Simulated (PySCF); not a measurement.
Isomers of C7H9BO3, mass 152.064 u with the commonest isotopes. Level of theory: PBE0-D3(BJ)/def2-SVP geometry optimisation, gas phase in PySCF 2.14.0. One conformer each, none proved a minimum here; rigid rotors.

**Question.** Order these by radius of gyration √(Σ m r²/M), smallest first.
A. `[CH3:1][O:2][c:3]1[cH:4][cH:5][c:6]([B:7]([OH:8])[OH:9])[cH:10][cH:11]1` with C1–O2–C3–C4 179°, C6–B7–O8–H 2°, C6–B7–O9–H -179° (4-methoxyphenylboronic acid)
B. `[CH3:1][O:2][c:3]1[cH:4][cH:5][cH:6][c:7]([B:8]([OH:9])[OH:10])[cH:11]1` with C1–O2–C3–C4 1°, C7–B8–O9–H -3°, C7–B8–O10–H 179°
C. `[OH:1][CH2:2][c:3]1[cH:4][cH:5][c:6]([B:7]([OH:8])[OH:9])[cH:10][cH:11]1` with H–O1–C2–C3 60°, O1–C2–C3–C4 -155°, C6–B7–O8–H 4°, C6–B7–O9–H -179°

**Answer.** B (2.586 Å), A (2.675 Å), C (2.708 Å).

**Question.** Order these by dipole moment, largest first.
A. `[CH3:1][O:2][c:3]1[cH:4][cH:5][c:6]([B:7]([OH:8])[OH:9])[cH:10][cH:11]1` with C1–O2–C3–C4 179°, C6–B7–O8–H 2°, C6–B7–O9–H -179° (4-methoxyphenylboronic acid)
B. `[OH:1][CH2:2][c:3]1[cH:4][cH:5][c:6]([B:7]([OH:8])[OH:9])[cH:10][cH:11]1` with H–O1–C2–C3 60°, O1–C2–C3–C4 -155°, C6–B7–O8–H 4°, C6–B7–O9–H -179°
C. `[CH3:1][O:2][c:3]1[cH:4][cH:5][cH:6][c:7]([B:8]([OH:9])[OH:10])[cH:11]1` with C1–O2–C3–C4 1°, C7–B8–O9–H -3°, C7–B8–O10–H 179° (3-methoxyphenylboronic acid)

**Answer.** A (2.69 D), B (2.34 D), C (1.97 D).

**Question.** Order these by out-of-plane moment Σ m c² = (Ia + Ib − Ic)/2, largest first.
A. `[CH3:1][O:2][c:3]1[cH:4][cH:5][c:6]([B:7]([OH:8])[OH:9])[cH:10][cH:11]1` with C1–O2–C3–C4 179°, C6–B7–O8–H 2°, C6–B7–O9–H -179° (4-methoxyphenylboronic acid)
B. `[CH3:1][O:2][c:3]1[cH:4][cH:5][cH:6][c:7]([B:8]([OH:9])[OH:10])[cH:11]1` with C1–O2–C3–C4 1°, C7–B8–O9–H -3°, C7–B8–O10–H 179° (3-methoxyphenylboronic acid)
C. `[OH:1][CH2:2][c:3]1[cH:4][cH:5][c:6]([B:7]([OH:8])[OH:9])[cH:10][cH:11]1` with H–O1–C2–C3 60°, O1–C2–C3–C4 -155°, C6–B7–O8–H 4°, C6–B7–O9–H -179°

**Answer.** C (8.67 u·Å²), B (3.25 u·Å²), A (1.87 u·Å²).

```tsv
SMILES	point group	Ia (u·Å²)	Ib (u·Å²)	Ic (u·Å²)	κ	μa (D)	μb (D)	μc (D)
COc1cccc(B(O)O)c1	C1	211.82	808.41	1013.74	-0.87	1.89	0.45	0.34
OCc1ccc(B(O)O)cc1	C1	158.08	965.73	1106.48	-0.95	0.53	1.93	1.22
COc1ccc(B(O)O)cc1	near Cs	151.87	938.36	1086.48	-0.95	1.35	2.32	0.15
```

Cost: 3 timed runs behind this (PBE0-D3(BJ)/def2-SVP geometry optimisation; inputs of 20 atoms) took 1.8 to 13 min of wall time each, on one thread of Arm Neoverse V1 or Arm Neoverse V2 (where recorded). Some hosts were shared with other jobs, which can slow a run.
